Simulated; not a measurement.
Isolated molecules relaxed with PBE0-D4/def2-TZVP; ΔE leaves out vibrations. CCSD(T)/CBS adds triple-zeta CCSD(T) − MP2 to the extrapolated MP2 energy (def2 sets, frozen cores). DFT in def2-TZVPP. B3LYP here is the variant with VWN-RPA as its local correlation; programs differ in this. def2 core potentials past Kr. For Te outer-core shells are correlated without core-valence functions, which leaves a few kJ/mol of doubt a bond. Each species was taken in one conformer, which may not be the lowest.

Consider the ligand exchange at the Si–C bond: `FCC[SiH3]` + `OB(O)[TeH]` → `OB(O)[Te][SiH3]` + `CCF`.

| level | ΔE (kcal/mol) |
| --- | --- |
| PBE-D4 | -19.4 |
| B3LYP | -18.1 |

Q: What does CCSD(T)/CBS give? (An estimate is asked.)

A: The calculation gave: -18.9 kcal/mol. The listed levels differ from it by -0.5, 0.8 kcal/mol.

Largest T1 diagnostic among the species: 0.012.

Leaving LDA and LC-ωPBE aside and taking each functional with its dispersion term where it has one, the values, not all of them listed here, spread over 2.2 kcal/mol, from HSE06-D4 to CAM-B3LYP-D4. At CCSD(T), def2-SVP lies +1.1 kcal/mol from the extrapolated value and def2-TZVPP +1.2 kcal/mol.

CCSD(T)/CBS has its own doubt, a few kJ/mol and more with outer-core shells, so smaller differences from it don't rank the levels.

Wall-clock times of runs on species here (7 to 11 atoms): PBE-D4/def2-TZVPP single point (4 runs), 1.6 to 3.9 s each; LC-wPBE/def2-TZVPP single point (2 runs), 2.5 to 3.9 s each; CCSD(T)/def2-SVP single point (4 runs), 0.85 to 8 s each; CCSD(T)/def2-TZVPP single point (4 runs), 9.5 s to 9.1 min each. They ran on 2 to 4 threads of AMD EPYC 7B13 or Arm Neoverse V1 (where recorded). Some hosts were shared, and the program was a development build.
